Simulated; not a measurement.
Molecular dynamics of FGaH2

input.yaml

```yaml
crystal:
  periodic: [false, false, false]
  atoms:
    - { symbol: F, position_ang: [-0.553153, -0.496862, 1.444956] }
    - { symbol: Ga, position_ang: [0.058419, 0.022633, -0.11884] }
    - { symbol: H, position_ang: [-0.88204, -0.329141, -1.303679] }
    - { symbol: H, position_ang: [1.432274, 0.742971, -0.042636] }
basis:
  gaussian: { orbitals: def2-SVP }
hamiltonian:
  xc: r2scan
  dispersion: d4
md:
  timestep: 0.25
  n_steps: 100
  ensemble: nve
  temperature: 1000.0
  initial_velocities: maxwell_boltzmann
  seed: 795295
scf:
  lower_state_search: "off"
```

Command:

```bash
$ dft run input.yaml --threads 1 --pin off --max-ram 2048MiB --backend cpu --events-out ev --progress --plain --runs-dir out
```

It starts from a relaxed structure.

Output, in part (one step line in 4, the closing report, with atoms numbered from 0):

```
md step     0: t =     0.00 fs  T =  1000.0 K  F+E_penalty+E_count = -55117.79751506 eV  E_kin = 0.258520 eV  conserved = -55117.53899506 eV  (12 SCF iters)
md step     4: t =     1.00 fs  T =   968.2 K  F+E_penalty+E_count = -55117.78926849 eV  E_kin = 0.250291 eV  conserved = -55117.53897795 eV  (19 SCF iters)
md step     8: t =     2.00 fs  T =   887.5 K  F+E_penalty+E_count = -55117.76838098 eV  E_kin = 0.229440 eV  conserved = -55117.53894074 eV  (19 SCF iters)
md step    12: t =     3.00 fs  T =   791.7 K  F+E_penalty+E_count = -55117.74357990 eV  E_kin = 0.204673 eV  conserved = -55117.53890728 eV  (18 SCF iters)
md step    16: t =     4.00 fs  T =   710.8 K  F+E_penalty+E_count = -55117.72265360 eV  E_kin = 0.183752 eV  conserved = -55117.53890148 eV  (19 SCF iters)
md step    20: t =     5.00 fs  T =   650.5 K  F+E_penalty+E_count = -55117.70707786 eV  E_kin = 0.168155 eV  conserved = -55117.53892301 eV  (19 SCF iters)
md step    24: t =     6.00 fs  T =   592.1 K  F+E_penalty+E_count = -55117.69202070 eV  E_kin = 0.153072 eV  conserved = -55117.53894868 eV  (19 SCF iters)
md step    28: t =     7.00 fs  T =   512.5 K  F+E_penalty+E_count = -55117.67145839 eV  E_kin = 0.132501 eV  conserved = -55117.53895720 eV  (19 SCF iters)
md step    32: t =     8.00 fs  T =   403.6 K  F+E_penalty+E_count = -55117.64328422 eV  E_kin = 0.104340 eV  conserved = -55117.53894391 eV  (19 SCF iters)
md step    36: t =     9.00 fs  T =   277.4 K  F+E_penalty+E_count = -55117.61064284 eV  E_kin = 0.071725 eV  conserved = -55117.53891750 eV  (19 SCF iters)
md step    40: t =    10.00 fs  T =   158.7 K  F+E_penalty+E_count = -55117.57991933 eV  E_kin = 0.041027 eV  conserved = -55117.53889191 eV  (13 SCF iters)
md step    44: t =    11.00 fs  T =    72.8 K  F+E_penalty+E_count = -55117.55769226 eV  E_kin = 0.018818 eV  conserved = -55117.53887446 eV  (13 SCF iters)
md step    48: t =    12.00 fs  T =    36.6 K  F+E_penalty+E_count = -55117.54832304 eV  E_kin = 0.009452 eV  conserved = -55117.53887108 eV  (12 SCF iters)
md step    52: t =    13.00 fs  T =    53.3 K  F+E_penalty+E_count = -55117.55266179 eV  E_kin = 0.013779 eV  conserved = -55117.53888261 eV  (13 SCF iters)
md step    56: t =    14.00 fs  T =   112.0 K  F+E_penalty+E_count = -55117.56784748 eV  E_kin = 0.028943 eV  conserved = -55117.53890469 eV  (13 SCF iters)
md step    60: t =    15.00 fs  T =   190.5 K  F+E_penalty+E_count = -55117.58818864 eV  E_kin = 0.049257 eV  conserved = -55117.53893167 eV  (20 SCF iters)
md step    64: t =    16.00 fs  T =   264.1 K  F+E_penalty+E_count = -55117.60721803 eV  E_kin = 0.068268 eV  conserved = -55117.53894999 eV  (19 SCF iters)
md step    68: t =    17.00 fs  T =   316.5 K  F+E_penalty+E_count = -55117.62075642 eV  E_kin = 0.081809 eV  conserved = -55117.53894750 eV  (19 SCF iters)
md step    72: t =    18.00 fs  T =   351.3 K  F+E_penalty+E_count = -55117.62973960 eV  E_kin = 0.090817 eV  conserved = -55117.53892254 eV  (19 SCF iters)
md step    76: t =    19.00 fs  T =   392.6 K  F+E_penalty+E_count = -55117.64038121 eV  E_kin = 0.101489 eV  conserved = -55117.53889182 eV  (19 SCF iters)
md step    80: t =    20.00 fs  T =   468.0 K  F+E_penalty+E_count = -55117.65986404 eV  E_kin = 0.120980 eV  conserved = -55117.53888415 eV  (19 SCF iters)
md step    84: t =    21.00 fs  T =   583.8 K  F+E_penalty+E_count = -55117.68982683 eV  E_kin = 0.150915 eV  conserved = -55117.53891201 eV  (19 SCF iters)
md step    88: t =    22.00 fs  T =   714.4 K  F+E_penalty+E_count = -55117.72363357 eV  E_kin = 0.184676 eV  conserved = -55117.53895746 eV  (19 SCF iters)
md step    92: t =    23.00 fs  T =   818.2 K  F+E_penalty+E_count = -55117.75051338 eV  E_kin = 0.211524 eV  conserved = -55117.53898970 eV  (19 SCF iters)
md step    96: t =    24.00 fs  T =   865.0 K  F+E_penalty+E_count = -55117.76261585 eV  E_kin = 0.223623 eV  conserved = -55117.53899327 eV  (19 SCF iters)
md step   100: t =    25.00 fs  T =   851.0 K  F+E_penalty+E_count = -55117.75897043 eV  E_kin = 0.219998 eV  conserved = -55117.53897255 eV  (19 SCF iters)
Total energy: -55117.75898098 eV, -2025.5402823922 hartree
Atom 0 at    -0.564735    -0.505634     1.444604 Å, force     0.262932     0.184398    -0.052436 eV/Å
Atom 1 at     0.062244     0.026328    -0.118735 Å, force     0.042894    -0.125259     0.029356 eV/Å
Atom 2 at    -0.968708    -0.436747    -1.202183 Å, force     0.209417     0.170404    -0.054122 eV/Å
Atom 3 at     1.472665     0.760348    -0.144741 Å, force    -0.515242    -0.229543     0.077201 eV/Å
Dipole moment:     0.183854     0.162169    -0.377335 e Å
```

All steps were run. The conserved energy stayed within 0.031 meV per atom of its start (net change 0.0055 meV per atom), so the integration is sound. A run of 0.025 ps of so small a system gives no equilibrium averages.

The same pairs are bonded in the first frame and the last. Pairs count as bonded within 1.25 times the sum of covalent radii (0.12 Å more for H–H).

Last frame:

```xyz
4
Properties=species:S:1:pos:R:3
F -0.565 -0.506 1.445
Ga 0.062 0.026 -0.119
H -0.969 -0.437 -1.202
H 1.473 0.760 -0.145
```

Run time: 55 s on 1 thread of Intel(R) Xeon(R) 6975P-C (Granite Rapids), with other jobs on the host, peak memory 0.22 GiB.
